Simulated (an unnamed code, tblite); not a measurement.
Series CuX(CNMe): gap (eV) at several levels, gas phase, relaxed structures; the unnamed code, xTB through tblite. Names give formal oxidation states. A dash marks a value that wasn't run or was left out as unsound. The structures are stationary points that may keep the symmetry of their start.

| species | state | geometry | GFN2-xTB | r2SCAN-D4/def2-TZVP | r2SCAN-D4/def2-TZVPD | B3LYP-D4/6-31G | PBE0-D4/def2-SVP | PBE0-D4/def2-TZVPD |
| --- | --- | --- | --- | --- | --- | --- | --- | --- |
| Cu(CNMe)F (C2H3CuFN) | singlet | PBE-D4/def2-SVP | 2.26 | 4.03 | 4.00 | 5.22 | 5.89 | 5.96 |
| Cu(CNMe)H (C2H4CuN) | singlet | PBE0-D4/def2-SVP | 1.43 | 3.41 | 3.34 | 4.50 | 5.03 | 4.92 |
| Cu(CNMe)Cl (C2H3ClCuN) | singlet | r2SCAN-D4/def2-SVP | 2.38 | 4.01 | 4.01 | 5.23 | 5.51 | 5.70 |
| Cu(CNMe)(SH) (C2H4CuNS) | singlet | r2SCAN-D4/def2-SVP | 1.51 | 2.94 | 2.95 | – | 4.32 | 4.41 |
| Cu(CNMe)(OH) (C2H4CuNO) | singlet | PBE0-D4/def2-SVP | 2.21 | 3.41 | 3.43 | 4.61 | 4.91 | 5.20 |
| Cu(CNMe)(NH2) (C2H5CuN2) | singlet | r2SCAN-D4/def2-SVP | 1.71 | 2.64 | – | 3.81 | 3.98 | – |

Over the 4 species that have every level, the mean is 2.07 at GFN2-xTB, 3.72 at r2SCAN-D4/def2-TZVP, 3.69 at r2SCAN-D4/def2-TZVPD, 4.89 at B3LYP-D4/6-31G, 5.33 at PBE0-D4/def2-SVP, 5.44 at PBE0-D4/def2-TZVPD. Orbital gaps grow with the share of exact exchange and aren't one observable across functionals.

The unnamed code was a development build.
